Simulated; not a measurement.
Cu(NCMe)F (C2H3CuFN). Charge 0, multiplicity 1. Geometry PBE-D4/def2-SVP.

```xyz
8

Cu    0.047   -0.534    2.674
N     0.018   -0.185    0.921
C    -0.003    0.046   -0.231
C    -0.029    0.330   -1.652
H    -0.198    1.412   -1.829
H    -0.844   -0.237   -2.147
H     0.934    0.044   -2.123
F     0.075   -0.875    4.387
```

Question: Estimate the orbital energies around the gap (eV) with LDA (SPW92)/def2-TZVP, PBE-D4/def2-SVP, PBE-D4/def2-TZVPD, BLYP-D4/def2-TZVP, PBE0-D4/def2-TZVP.

Answer: 
```csv
orbital,LDA (SPW92)/def2-TZVP,PBE-D4/def2-SVP,PBE-D4/def2-TZVPD,BLYP-D4/def2-TZVP,PBE0-D4/def2-TZVP
HOMO−13,-14.17,-13.77,-14.11,-13.95,-16.14
HOMO−12,-12.71,-12.23,-12.52,-12.39,-14.39
HOMO−11,-12.42,-12.09,-12.30,-12.18,-14.10
HOMO−10,-12.42,-12.09,-12.30,-12.18,-14.10
HOMO−9,-9.95,-9.53,-9.77,-9.61,-11.37
HOMO−8,-9.95,-9.53,-9.77,-9.61,-11.37
HOMO−7,-8.54,-7.51,-8.37,-8.11,-9.67
HOMO−6,-7.69,-6.75,-7.51,-7.30,-9.03
HOMO−5,-7.69,-6.75,-7.51,-7.30,-9.03
HOMO−4,-6.34,-5.54,-6.08,-5.97,-7.93
HOMO−3,-6.34,-5.54,-6.08,-5.97,-7.93
HOMO−2,-5.76,-5.03,-5.54,-5.39,-6.99
HOMO−1,-5.73,-4.91,-5.54,-5.37,-6.99
HOMO,-5.73,-4.91,-5.50,-5.37,-6.67
LUMO,-2.15,-1.62,-1.97,-1.80,-0.99
LUMO+1,-2.15,-1.62,-1.97,-1.80,-0.99
LUMO+2,-0.92,-0.36,-1.28,-0.87,-0.13
LUMO+3,-0.09,0.50,-0.26,0.01,0.96
LUMO+4,1.28,1.94,0.40,1.36,2.21
LUMO+5,1.28,1.94,0.40,1.36,2.21
```

Time and hardware: 5 timed runs behind this (inputs of 8 atoms) took 0.7 to 2 s of wall time each (median 1.6 s), on 4 threads of Arm Neoverse V2. For example: PBE-D4/def2-SVP single point, 0.7 s; BLYP-D4/def2-TZVP single point, 1.6 s; PBE-D4/def2-TZVPD single point, 2 s; PBE0-D4/def2-TZVP single point, 2 s. This isn't a like-for-like benchmark. The hosts were shared, so the times are rough. The program was a development build.
